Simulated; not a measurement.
The numbers below are computed, except where a source is named.
All-electron atom: the helium ion He+ in 1s1 (the NIST ground configuration).

Code: a radial shooting solver on a logarithmic mesh with Libxc functionals. Model: scalar-relativistic Kohn-Sham, LDA (Slater exchange, VWN5 correlation), spin-polarised, spherical densities, finite nucleus; open shells are filled with parallel spins first; Gaussian nuclear charge, rms radius 1.6755 fm.

Energy parts (hartree):
part                    energy
total                 -1.94181
kinetic                1.92408
electron-nucleus      -3.92299
Hartree                0.60951
exchange-correlation  -0.55241

Orbitals (lengths in bohr, moments of r in powers of bohr; r(max) is where P^2 peaks; r(90%) holds 90 % of the orbital's charge):
\begin{tabular}{lrrrrr}
orbital & occ. & eigenvalue (hartree) & r(90%) & r(max) & <r> \\ \hline
1s up & 1 & -1.51046 & 1.38 & 0.5051 & 0.7715 \\
2s up & 0 & -0.21338 & 5.77 & 3.032 & 3.700 \\
2p up & 0 & -0.18487 & 5.50 & 2.476 & 3.323 \\
\end{tabular}

The highest occupied level is 1s up at -41.102 eV. For comparison, the ionisation energy in NIST's Atomic Spectra Database is 54.418 eV (theoretical). In exact Kohn-Sham theory the highest level is minus the ionisation energy, but local and semilocal functionals leave it too shallow, through self-interaction and a potential that decays too fast; potentials with the right tail come closer. Summed over all electrons, <r^2> = 0.7997 bohr^2, which gives a Langevin (diamagnetic) susceptibility term of -0.633 x 10^-6 cm^3/mol. Spin moment in Bohr magnetons: 1. The density falls to 0.001 e/bohr^3 at r = 2.01 bohr. The electron density at the nucleus is 2.474 e/bohr^3 (large components only).

Timing: the run behind this needed 0.04 s (wall time) on one thread (processor not recorded).
